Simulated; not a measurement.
Program: an electronic-structure code. Geometries: PBE0-D4/def2-TZVP. ΔE: electronic, gas phase. CBS: MP2 limit from def2 TZ/QZ plus the TZ coupled-cluster correction, frozen cores. Functionals use def2-TZVPP. For Br outer-core shells are correlated without core-valence functions, which leaves a few kJ/mol of doubt a bond. Scalar relativity is left out up to krypton. One conformer a species, not always the lowest.

`CN[SiH](O)Br` + `NC(O)O[SiH3]` → `O[SiH](Br)O[SiH3]` + `CNC(N)O`  (formal exchange of groups at the Si–N bond)

```
            species  r2SCAN-D4 energy (Eh)
     `CN[SiH](O)Br`            -3035.42300
     `NC(O)O[SiH3]`             -537.00628
`O[SiH](Br)O[SiH3]`            -3306.74222
          `CNC(N)O`             -265.71329
```

(1) Work out ΔE.

Largest T1 diagnostic among the species: 0.011.

## Answers

(1) ΔE = (-3306.74222) + (-265.71329) − (-3035.42300) − (-537.00628) = -0.02623 Eh = -68.9 kJ/mol. CCSD(T)/CBS gives -74.2 kJ/mol.

From PBE to PBE0 (25 % exact exchange), in def2-TZVPP and without D4, ΔE moves by −3.2 kJ/mol.

Wall times of runs on species here (10 to 13 atoms): PBE0-D4/def2-TZVPP single point (4 runs), 2.5 to 6.5 s each on 2 to 4 threads; PBE0-D4/def2-TZVP vibrational analysis, 3 min on 4 threads. They ran on various AMD EPYC, Arm Neoverse and Intel Xeon processors. The hosts were shared, and the program was a development build.
